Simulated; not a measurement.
Input:

Input:
```yaml
crystal:
  periodic: [false, false, false]
  atoms:
    - {symbol: Cd, position_ang: [0.00000000, 0.00000000, 0.00000000]}
    - {symbol: F, position_ang: [-0.00000000, -0.00000000, -1.93349430]}
    - {symbol: F, position_ang: [0.00000000, 0.00000000, 1.93349430]}
basis:
  gaussian:
    orbitals: def2-TZVPD
hamiltonian:
  xc: {name: wB97M-V}
total_charge: 1
magnetization: {spin_polarized: true, initial_magnetization: 1}
```

Problem. What final total energy does it print?

Solution. -366.98267 Eh (wB97M-V/def2-TZVPD). The basis has 120 functions.
